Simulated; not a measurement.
Reaction (cleavage of the Si–B bond): `CNB[SiH3]` + `NBO` → `OBN[SiH3]` + `BNC`

Calculated with an electronic-structure code (gas phase, PBE0-D4/def2-TZVP geometries, no zero-point term in ΔE). CCSD(T)/CBS is the MP2 limit (def2-TZVPP, def2-QZVPP) plus CCSD(T) − MP2 in def2-TZVPP, frozen cores. This one scheme is used for every species. Functionals use def2-TZVPP. B3LYP here is the variant with VWN-RPA as its local correlation; programs differ in this. One conformer a species, not always the lowest.

(1) Is it downhill or uphill in electronic energy at CCSD(T)/CBS, and by how much? (Estimate.)

(2) What do these levels give: PBE, revPBE, r2SCAN, B3LYP, BHLYP, MP2/def2-QZVPP? (Estimate.)

Largest T1 diagnostic among the species: 0.014.

## Answers

(1) Computed: Downhill: ΔE = -59.7 kJ/mol.

(2) The program gave: PBE -39.3, revPBE -38.2, r2SCAN -53.0, B3LYP -56.1, BHLYP -65.1, MP2/def2-QZVPP -66.9 kJ/mol.

Leaving LDA and LC-ωPBE aside and taking each functional with its dispersion term where it has one, the values, not all of them listed here, spread over 25.9 kJ/mol, from BHLYP-D4 to PBE-D4. From PBE to PBE0 (25 % exact exchange), in def2-TZVPP and without D4, ΔE moves by −6.7 kJ/mol. At CCSD(T), def2-SVP lies +7.0 kJ/mol from the extrapolated value and def2-TZVPP +1.0 kJ/mol.

Wall times of runs on species here (7 to 12 atoms): PBE-D4/def2-TZVPP single point (4 runs), 0.9 to 4.1 s each; PBE0-D4/def2-TZVP vibrational analysis (4 runs), 28 s to 3.5 min each. They ran on 2 to 4 threads of various Arm Neoverse and Intel Xeon processors (where recorded). Some hosts were shared, so the times are rough. The program was a development build.
